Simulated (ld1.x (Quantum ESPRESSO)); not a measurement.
## curium (Cm): excitation energies, all-electron against TM

curium, norm-conserving Troullier–Martins (Kleinman–Bylander form), made with ld1.x (Quantum ESPRESSO) 7.5 (LDA (PZ), scalar-relativistic). Core [Xe] 4f14 5d10, reference 5f7 6s2 6p6 6d1 7s1 7p0 (charge +1). Waves: 6s (bound): rc 1.55 bohr; 6p (bound): rc 2.65 bohr; 6d (bound): rc 3.60 bohr; 5f (bound): rc 1.40 bohr. Local part: all-electron potential smoothed inside 3.20 bohr (lloc = -1). Core correction: a·sin(br)/r model core inside 1.20 bohr.

Occupied shells without a wave of their own: 7s. They enter only through the test configuration that unscreens the potential, and ld1.x also counts them in the model core charge.

Energies are relative to the spin-unpolarised reference configuration 5f7 6s2 6p6 6d1 7s1 7p0; without spin polarisation the order of configurations can differ from experiment. Spin-polarised rows fill each open shell by Hund’s rule, majority spin first. Not all tests gave a result: 1 of 9 tests not solved or not reliable. Left out of the table: 5f7 6s2 6p6 6d1 7s1 7p0 (spin-polarised) (solver errors, printed error +2.2 eV).

ld1.x takes every shell without a wave as core, so the model core holds the 7s electrons as well and exchange and correlation see them twice. This cancels in the reference configuration, but the file is broken for other ones, and its errors say nothing about a proper core correction.

| valence configuration | charge | ΔE all-electron (eV) | error AE − PS (meV) |
| --- | --- | --- | --- |
| 5f7 6s2 6p6 6d1 7s2 7p0 | 0 | -7.386 | -245 |
| 5f7 6s2 6p6 6d1 7s0 7p0 | +2 | 13.147 | +68 |
| 5f7 6s2 6p6 6d0 7s0 7p0 | +3 | 32.140 | -187 |
| 5f7 6s2 6p6 6d2 7s0 7p0 | +1 | 2.196 | +174 |
| 5f7 6s2 6p5 6d1 7s2 7p0 | +1 | 23.405 | -243 |
| 5f7 6s2 6p6 6d1 7s1.5 7p0 | +0.5 | -4.379 | -112 |
| 5f7 6s2 6p6 6d2 7s1 7p0 | 0 | -4.789 | -46 |
| 5f7 6s2 6p6 6d1 7s2 7p0 (spin-polarised) | 0 | -14.137 | +1994 |

Levels in the configuration 5f7 6s2 6p5 6d1 7s2 7p0:

| level | all-electron (eV) | pseudo (eV) |
| --- | --- | --- |
| 5f | -17.215 | -17.062 |
| 6s | -66.579 | -66.467 |
| 6p | -35.870 | -35.789 |
| 6d | -9.995 | -9.893 |
| 7s | -11.376 | -11.112 |

The calculation behind this took 3.6 s of wall time on one thread (processor not recorded).
